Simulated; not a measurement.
Reactions of C₂H₈S₂Si, SMILES `[SiH3]CSCS`.

Isolated molecules relaxed with PBE0-D4/def2-TZVP; ΔE leaves out vibrations. CCSD(T)/CBS is the MP2 limit (def2-TZVPP, def2-QZVPP) plus CCSD(T) − MP2 in def2-TZVPP, frozen cores. This one scheme is used for every species. Functionals use def2-TZVPP. Triplets are unrestricted, without spin–orbit coupling. For Ge outer-core shells are correlated without core-valence functions, which leaves a few kJ/mol of doubt a bond. Scalar relativity is left out up to krypton. Each species was taken in one conformer, which may not be the lowest.

```csv
reaction,CCSD/CBS(def2) (kJ/mol),r2SCAN-D4 (kJ/mol),ωB97M-V (kJ/mol)
`[SiH3]CSCS` + `OBOCF` → `OB([SiH3])OCF` + `CSCS`,19,12,19
`[SiH3]CSCS` + `C[O][GeH]([OH])[Cl]` → `C[O][GeH]([Cl])[O][SiH3]` + `CSCS`,-117,-114,-114
`[SiH3]CSCS` + H₂ → `CSCS` + SiH₄,-38,-35,-35
`[SiH3]CSCS` → `CS[SiH](C)S`,-236,-244,-236
`[SiH3]CSCS` + `C[SiH](N)S` → `C[SiH](S)N[SiH3]` + `CSCS`,-71,-71,-70
`[SiH3]CSCS` + `OB[SiH3]` → `[SiH3]BO[SiH3]` + `CSCS`,-97,-94,-92
`[SiH3]CSCS` → `[CH2]` (triplet) + `[SiH3]SCS`,356,342,370
`[SiH3]CSCS` → `C[Si](C)(S)S`,-295,-303,-296
`[SiH3]CSCS` + H–F → `FCSCS` + SiH₄,71,55,59
`[SiH3]CSCS` + `N[SiH3]` → `[SiH3]NCS` + `[SiH3]CS`,24,23,24
```

(1) Give the CCSD(T)/CBS values in the same order. (An estimate is asked.)

Largest T1 diagnostic: 0.014, for `OB[SiH3]`.

## Answers

(1) Computed: 19, -115, -33, -235, -70, -94, 368, -293, 73, 26 kJ/mol.

Wall times of runs on species here (2 to 14 atoms): PBE0-D4/def2-TZVPP single point (21 runs), 0.05 to 6 s each on 2 to 4 threads, plus one NVIDIA H100 GPU for 2 of the runs; PBE0-D4/def2-TZVP vibrational analysis (16 runs), 0.15 s to 4 min each on 2 to 4 threads. They ran on various AMD EPYC, Arm Neoverse and Intel Xeon processors (where recorded). Some hosts and some GPUs were shared, so the times are rough. The program was a development build.
